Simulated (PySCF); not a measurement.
Someone meant to run CASSCF(4,6)/STO-3G run with PySCF on C4H10BF (SMILES CCCB(C)F), singlet, at a GFN2-xTB geometry.

Input for PySCF:
```python
from pyscf import gto, scf, mcscf
import numpy

mol = gto.Mole()
mol.atom = '''
    B     0.22774736    1.10863802    0.37389977
    F     1.14087624    2.06728230    0.26419473
    C    -1.03700226    1.38402836    1.27681563
    H    -1.95826660    1.25900382    0.71171363
    H    -1.03494977    2.38385001    1.70216190
    H    -1.08935600    0.67093970    2.09735981
    C     0.51181589   -0.23106108   -0.42138576
    C    -0.53318988   -1.34202987   -0.30503016
    C    -0.13916021   -2.57767451   -1.10641011
    H     1.48205872   -0.62476402   -0.10046658
    H     0.64840665    0.01531479   -1.47963083
    H    -0.65507306   -1.61715290    0.74430503
    H    -1.49628998   -0.97304470   -0.66281558
    H    -0.03183176   -2.33096219   -2.16065902
    H    -0.89467244   -3.35448079   -1.01196072
    H     0.80857023   -2.97701186   -0.75119662
'''
mol.basis = 'sto-3g'
mol.verbose = 3
mol.build()

mf = scf.RHF(mol)
mf.kernel()
mc = mcscf.CASSCF(mf, 4, 6)
mc.fix_spin_(ss=0.0)
mc.kernel()
occ = numpy.linalg.eigvalsh(mc.fcisolver.make_rdm1(mc.ci, mc.ncas, mc.nelecas))[::-1]
ss = mc.fcisolver.spin_square(mc.ci, mc.ncas, mc.nelecas)[0]
print('natural occupations', occ.round(4), ' <S^2>', round(ss, 4))
```

The log (banner, timings and long lists left out):

```
converged SCF energy = -277.952919228687
CASSCF energy = -277.964663230689
CASCI E = -277.964663230689  E(CI) = -9.28832716226566  S^2 = 0.0000000
natural occupations [1.9999 1.9998 1.9863 0.014 ]  <S^2> 0.0
```

Problem. Why isn't this the intended calculation, and what should change?

Solution. The numbers of orbitals and electrons are swapped; PySCF takes orbitals first. The run ends without an error, but with the wrong result: -277.96466 Eh against -277.98355 Eh for the correct input (11.85 kcal/mol). Mend: CASSCF(mf, 6, 4).
```diff
 mf.kernel()
-mc = mcscf.CASSCF(mf, 4, 6)
+mc = mcscf.CASSCF(mf, 6, 4)
 mc.fix_spin_(ss=0.0)
```
